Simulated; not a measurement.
Reactions of CH₅BF₂OSi, SMILES `BOC[SiH](F)F`.

Computed with an electronic-structure code on PBE0-D4/def2-TZVP structures; ΔE is electronic, products minus reactants. CBS: MP2 limit from def2 TZ/QZ plus the TZ coupled-cluster correction, frozen cores. This one scheme is used for every species. Functionals use def2-TZVPP. B3LYP here is the variant with VWN-RPA as its local correlation; programs differ in this. Each species was taken in one conformer, which may not be the lowest.

```
                                                                 reaction  ωB97X-V (kJ/mol)  B3LYP-D4 (kJ/mol)  CCSD(T)/CBS(def2) (kJ/mol)
                          `BOC[SiH](F)F` + `C=N` → `BN=C` + `OC[SiH](F)F`                31                 22                          33
                               `BOC[SiH](F)F` + H₂O → `BOCO` + `F[SiH2]F`                36                 40                          45
                `BOC[SiH](F)F` + `C[SiH2]F` → `F[SiH2]C[SiH](F)F` + `BOC`               -28                -27                         -30
                              `BOC[SiH](F)F` + H₂O → `OC[SiH](F)F` + `BO`                 5                  7                          11
`BOC[SiH](F)F` + `O[SiH]([SiH3])Cl` → `BO[SiH]([SiH3])Cl` + `OC[SiH](F)F`                17                 17                          17
                              `BOC[SiH](F)F` + H–F → `F[SiH](F)F` + `BOC`              -171               -171                        -171
                              `BOC[SiH](F)F` + H₂S → `F[SiH](F)S` + `BOC`               -74                -73                         -75
            `BOC[SiH](F)F` + `C=C[SiH2]S` → `C=C[SiH2]S[SiH](F)F` + `BOC`               -85                -87                         -86
                 `BOC[SiH](F)F` + `[AlH3]` → `BO[CH2][AlH2]` + `F[SiH2]F`                10                  8                           7
                        `BOC[SiH](F)F` + `C=CS` → `BSC=C` + `OC[SiH](F)F`                44                 45                          41
```

Largest T1 diagnostic: 0.016, for `BN=C`.

Wall-clock times of runs on species here (2 to 13 atoms): PBE0-D4/def2-TZVPP single point (23 runs), 0.15 to 6 s each on 2 to 4 threads, plus one NVIDIA H100 GPU for one of the runs; PBE0-D4/def2-TZVP vibrational analysis (19 runs), 0.8 s to 3.6 min each on 2 to 4 threads. They ran on various AMD EPYC, Arm Neoverse and Intel Xeon processors (where recorded). Some hosts and some GPUs were shared, so the times are rough. The program was a development build.
